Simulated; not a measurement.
Problem. All-electron atom: At0.5+ in [Ar] 3d(up 5, down 4.5) 4s2 4p6 4d10 4f14 5s2 5p6 5d10 6s2 6p5 (fractional occupations, a model configuration). All-electron calculation, scalar-relativistic Kohn-Sham, PBE, spin-polarised, spherical densities, point nucleus; open shells are filled with parallel spins first (spin-orbit coupling, left out, can overturn this in heavy ions). Program: a radial shooting solver on a logarithmic mesh with Libxc functionals. Some entries of the table are withheld. Estimate them.

orbital  occ.  eigenvalue (Ry)  <1/r> (bohr^-1)
1s up       1        -7056.063            107.4
1s down     1        -7056.059            107.4
2s up       1        -1282.655            25.25
2s down     1        -1282.502            25.25
2p up       3        -1091.129            21.86
2p down     3        -1091.001            21.86
3s up       1        -314.8963            9.367
3s down     1        -314.7196            9.365
3p up       3        -260.5434            8.394
3p down     3        -260.3713            8.391
3d up       5        -208.0569            7.854
3d down   4.5        -207.8446            7.853
4s up       1        -74.93954            4.061
4s down     1        -74.90865            4.060
4p up       3        -57.08249            3.631
4p down     3        -57.05473            3.630
4d up       5        -37.28724            3.278
4d down     5        -37.25775            3.277
4f up       7        -15.61296            2.921
4f down     7        -15.58289            2.919
5s up       1        -14.46253            1.758
5s down     1        -14.45185            1.757
5p up       3              (1)            1.516
5p down     3              (2)            1.515
5d up       5         -3.49614            1.194
5d down     5         -3.48388            1.196
6s up       1              (3)           0.6785
6s down     1              (4)           0.6813
6p up       3         -0.83520              (5)
6p down     2         -0.78896              (6)

Solution. 
(1) 5p up eigenvalue (Ry): -9.26971
(2) 5p down eigenvalue (Ry): -9.26052
(3) 6s up eigenvalue (Ry): -1.83150
(4) 6s down eigenvalue (Ry): -1.78985
(5) 6p up <1/r> (bohr^-1): 0.5134
(6) 6p down <1/r> (bohr^-1): 0.5117

Run time: the calculation behind this took 0.29 s of wall time on one thread (processor not recorded).
